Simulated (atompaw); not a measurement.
# Logarithmic derivatives: Ce (Z = 58), PAW (atompaw)

```
Element                 : Ce (Z = 58)
Generator               : atompaw 4.2.0.5
Type                    : PAW
Functional              : PBE
Relativity              : scalar-relativistic
Frozen core             : [Kr] 4d10
Valence charge          : 12
Reference configuration : 4f1 5s2 5p6 5d1 6s2 6p0
Partial waves           : 5s (bound): rc 2.70 bohr; 6s (bound): rc 3.00 bohr; 5p (bound): rc 3.00 bohr; 6p (bound, empty): rc 3.00 bohr; 5d (bound): rc 3.00 bohr; 5d channel at 2.32 Ry: rc 3.00 bohr; 4f (bound): rc 1.50 bohr; 4f channel at 3.1 Ry: rc 1.50 bohr
Local potential         : bessel scheme, radius 2.85 bohr
Core correction         : smooth core density matched at 2.55 bohr
Augmentation charge     : sinc compensation charge, radius 2.85 bohr; PAW radius 3.00 bohr; waves and projectors: custom rrkj gramschmidtortho
```

The phase is arctan(r·u′/u) with u = r·R(r), unwrapped; energies in Ry, scanned from -5 to 5 Ry. A pole is an energy at which the radial function vanishes at the test radius. The pseudo phase is shifted by a multiple of π to meet the all-electron one at the reference energy, and phase errors are pseudo minus all-electron; the curves can meet again beyond the range given. Levels narrower than the energy grid can be missing from the lists of poles.

**Question.** For each channel, where are the poles, and over which energies does the pseudopotential scatter like the atom?

**Answer.**

```tsv
channel	radius (bohr)	reference energy (Ry)	poles, all-electron	poles, pseudo	unbroken range about the reference energy with phases within 0.05 rad	phase error 1 Ry above the reference energy (rad)
s	3.01	-0.28	-2.90, 2.76	-2.90, 2.22	below 2.1	-0.031
p	3.01	-0.10	-1.49, 3.98	-1.49, 3.35	below 1.0	-0.033
d	3.01	-0.22	0.58	0.59	the whole range	+0.001
f	3.01	-0.40	-0.34, 3.19	-0.34, 3.19	below 1.0	+0.020
```

Phases in the d channel:

| E (Ry) | all-electron | pseudo |
| --- | --- | --- |
| -5.00 | 1.417 | 1.418 |
| -4.52 | 1.408 | 1.410 |
| -4.04 | 1.398 | 1.399 |
| -3.56 | 1.385 | 1.387 |
| -3.08 | 1.369 | 1.370 |
| -2.60 | 1.347 | 1.349 |
| -2.12 | 1.315 | 1.317 |
| -1.64 | 1.265 | 1.267 |
| -1.16 | 1.166 | 1.168 |
| -0.68 | 0.853 | 0.855 |
| -0.20 | -0.782 | -0.782 |
| 0.28 | -1.453 | -1.452 |
| 0.76 | -1.617 | -1.615 |
| 1.24 | -1.714 | -1.713 |
| 1.72 | -1.814 | -1.813 |
| 2.20 | -1.978 | -1.978 |
| 2.68 | -2.422 | -2.418 |
| 3.16 | -3.680 | -3.652 |
| 3.64 | -4.303 | -4.283 |
| 4.12 | -4.495 | -4.478 |
| 4.60 | -4.585 | -4.569 |

Time and hardware: the atompaw run behind this took 13 s of wall time on one thread (processor not recorded).
